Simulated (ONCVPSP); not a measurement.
**Plane-wave convergence, ONCV potential for C (Z = 6)**

- Element: carbon
- Generator: ONCVPSP 4.0.1
- Type: optimised norm-conserving Vanderbilt (ONCV)
- Functional: PBE
- Relativity: scalar-relativistic
- Frozen core: [He]
- Valence charge: 4
- Reference configuration: 2s2 2p1 (charge +1)
- Partial waves: 2s: rc 0.92 bohr, ncon 4, nbas 7, qcut 8.6 1/bohr, local; 2p: rc 2.96 bohr, ncon 4, nbas 7, qcut 5.9 1/bohr, 1 projector; d scattering state at 0.08 Ha: rc 3.16 bohr, ncon 4, nbas 9, qcut 3.7 1/bohr, 2 projectors, debl 1 Ha
- Local potential: the s channel
- Core correction: Teter function, fcfact 4.25, rcfact 1.5

Question: For each optimised wave give the share of its norm inside rc, the residual kinetic energy above qcut (Ha) and the cutoffs (Ha) for errors of 10, 1, 0.1 and 0.01 mHa per electron.

Answer:

| wave | norm inside rc | residual KE | 10 mHa | 1 mHa | 0.1 mHa | 0.01 mHa |
| --- | --- | --- | --- | --- | --- | --- |
| 2s | 0.181 | 1.2e-04 | 13.5 | 20.4 | 45.7 | 141.4 |
| 2p | 0.952 | 2.2e-09 | 7.2 | 9.5 | 11.3 | 13.0 |
| d projector 1 | 0.159 | 3.4e-06 | 1.8 | 3.5 | 5.0 | 6.4 |
| d projector 2 | 0.227 | 5.0e-04 | 4.7 | 6.5 | 11.4 | 35.5 |

The occupied waves need 20 Ha and 46 Ha for 1 and 0.1 mHa. Its largest configuration-test error is +1015 meV.

The ONCVPSP run behind this took 2 s of wall time on one thread (processor not recorded).
